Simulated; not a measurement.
Program: an electronic-structure code. Geometries: PBE0-D4/def2-TZVP. ΔE: electronic, gas phase. CCSD(T)/CBS is the MP2 limit (def2-TZVPP, def2-QZVPP) plus CCSD(T) − MP2 in def2-TZVPP, frozen cores. This one scheme is used for every species. DFT in def2-TZVPP. B3LYP here is the variant with VWN-RPA as its local correlation; programs differ in this. For Br outer-core shells are correlated without core-valence functions, which leaves a few kJ/mol of doubt a bond. Scalar relativity is left out up to krypton. Each species was taken in one conformer, which may not be the lowest.

Reaction (ligand exchange at a B–N bond): `CB(Cl)N([SiH3])[SiH3]` + HBr → `CB(Cl)Br` + `[SiH3]N[SiH3]`

CCSD(T)/CBS gives +33.2 kJ/mol.

Task: Another level gave +27.9 kJ/mol. Which?
A. LDA (SPW92)/def2-TZVPP
B. MP2/def2-TZVPP
C. B3LYP/def2-TZVPP
D. CAM-B3LYP/def2-TZVPP

Result: D. CAM-B3LYP 27.9, MP2/def2-TZVPP 32.6, B3LYP 21.5, LDA (SPW92) 43.0 kJ/mol.

Largest T1 diagnostic among the species: 0.012.

At CCSD(T), def2-SVP lies +10.5 kJ/mol from the extrapolated value and def2-TZVPP +2.4 kJ/mol. The D4 term adds +14.0 kJ/mol with B3LYP and +8.2 kJ/mol with PBE0; it sums over pairs of atoms, weighted by their polarisabilities, and B3LYP, whose exchange is more repulsive, gets the larger term. Leaving LDA and LC-ωPBE aside and taking each functional with its dispersion term where it has one, the values, not all of them listed here, spread over 10.0 kJ/mol, from B2PLYP to CAM-B3LYP-D4. LDA lies +19.7 kJ/mol from PBE without D4.

CCSD(T)/CBS has its own doubt, a few kJ/mol and more with outer-core shells, so smaller differences from it don't rank the levels.

Wall times of runs on species here (2 to 15 atoms): PBE0-D4/def2-TZVPP single point (4 runs), 0.5 to 25 s each on 2 to 3 threads, plus one NVIDIA H100 GPU for one of the runs; PBE0-D4/def2-TZVP vibrational analysis (4 runs), 3.5 s to 5.3 min each on 2 to 3 threads, plus one NVIDIA H100 GPU for one of the runs. The processor was AMD EPYC 7R13 (where recorded). Some hosts and some GPUs were shared, so the times are rough. The program was a development build.
